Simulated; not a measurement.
Values are calculated unless marked as measured or tabulated.
Q: Species: Cf+. Configuration: [Rn] 5f10 7s1. Level of theory: Dirac Kohn-Sham, PBE, spin-unpolarised, spherical densities, point nucleus; open shells are shared between the two j in proportion to 2j + 1 (a radial shooting solver on a logarithmic mesh with Libxc functionals).

Spin-orbit splittings of the eigenvalues, e(l+1/2) - e(l-1/2), with zeta = 2 splitting/(2l+1) and mean radii in bohr:

| shell | occ. | splitting (eV) | zeta (eV) | <r> j=l-1/2 | <r> j=l+1/2 |
|---|---|---|---|---|---|
| 2p | 6 | 5273 | 3516 | 0.04099 | 0.05209 |
| 3p | 6 | 1235 | 823.6 | 0.1249 | 0.1448 |
| 3d | 10 | 240.6 | 96.23 | 0.1244 | 0.1301 |
| 4p | 6 | 332.2 | 221.5 | 0.2858 | 0.3240 |
| 4d | 10 | ? | ? | 0.3182 | 0.3293 |
| 4f | 14 | 16.31 | 4.660 | 0.3132 | 0.3185 |
| 5p | 6 | 84.38 | 56.25 | 0.6089 | 0.6897 |
| 5d | 10 | 12.51 | 5.006 | 0.7582 | 0.7861 |
| 5f | 10 | 1.618 | 0.4623 | 1.173 | 1.222 |
| 6p | 6 | 12.93 | 8.623 | 1.460 | 1.736 |

Estimate the 4d splitting.

A: 59.52 eV (zeta = 23.81 eV).

Time and hardware: the run behind this took 0.23 s of wall time on one thread (processor not recorded).
